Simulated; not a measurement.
A nudged elastic band was laid between two geometries of C2H4BN (8 atoms, charge 0, multiplicity 1).

Theory: RKS PBE0/STO-3G.

```json
{"movable images": "9", "climbing image": "yes", "spring": "5.0 eV/Å²", "optimiser": "quadratic models (default)", "start path": "through a guess of the saddle point", "force threshold": "0.05 eV/Å", "iteration limit": "60", "end points": "relaxed"}
```

Initial state:

```xyz
8
Properties=species:S:1:pos:R:3
B -0.717 1.247 -0.486
N 0.184 0.183 -0.609
C 0.437 -0.796 0.355
C 0.651 -1.640 1.182
H -0.813 1.983 -1.390
H -1.334 1.360 0.500
H 0.748 0.057 -1.478
H 0.845 -2.394 1.926
```

Final state:

```xyz
8
Properties=species:S:1:pos:R:3
B -1.605 0.857 -0.397
N -0.964 -0.023 0.194
C -0.268 -0.981 0.835
C 0.355 -1.838 1.409
H -2.203 1.677 -0.947
H 1.681 1.471 -1.209
H 2.094 1.441 -1.807
H 0.911 -2.604 1.922
```

Question: What changes between the two ends?

Answer: Bonds broken: B1–H6, N2–H7. Bonds formed: H6–H7. C2H4BN becomes C2H2BN + H2.

Question: What energy profile does the band end with?

Answer: The forces met the threshold. The highest image is number 5 of 0 to 10, 4.15 eV above the first end and 2.31 eV above the last; the last end lies 1.84 eV above the first. Neighbouring images differ by up to 1.5 eV, so the band resolves the path poorly. A vibrational analysis at the climbing image gives one clearly imaginary mode, 1241i cm⁻¹: a first-order saddle point. The orbitals stay closed-shell, which can raise the energy where a bond breaks towards radicals; this wasn't checked here. Limits of this set-up: minimal basis.

```
image  path coordinate (Å)  energy (eV)  B1–H6 (Å)  N2–H7 (Å)  H6–H7 (Å)
    0                 0.00         0.00       1.17       1.04       3.15
    1                 0.57         0.46       1.16       1.04       2.98
    2                 1.14         1.65       1.17       1.09       2.50
    3                 1.72         3.02       1.16       1.45       1.97
    4                 2.29         3.62       1.19       2.05       1.69
    5                 2.86         4.15       1.31       2.24       1.05
    6                 3.50         2.67       1.94       2.44       0.75
    7                 4.13         2.02       2.53       2.74       0.73
    8                 4.77         1.87       3.01       3.06       0.73
    9                 5.40         1.84       2.96       3.59       0.73
   10                 6.03         1.84       3.44       3.94       0.73
```

Question: What is the geometry of the highest image?

Answer: 
```xyz
8
Properties=species:S:1:pos:R:3
B -0.530 0.898 -0.915
N -0.524 -0.445 -0.649
C 0.123 -1.062 0.374
C 0.650 -1.725 1.243
H -1.059 1.483 -1.764
H -0.318 1.634 0.150
H 0.532 1.518 -0.460
H 1.125 -2.301 2.020
```

The band took 29 iterations and roughly 2.4 core-minutes.

Run time: 2.4 min on 1 thread of Intel(R) Xeon(R) 6975P-C (Granite Rapids) (shared host), peak memory 0.11 GiB.
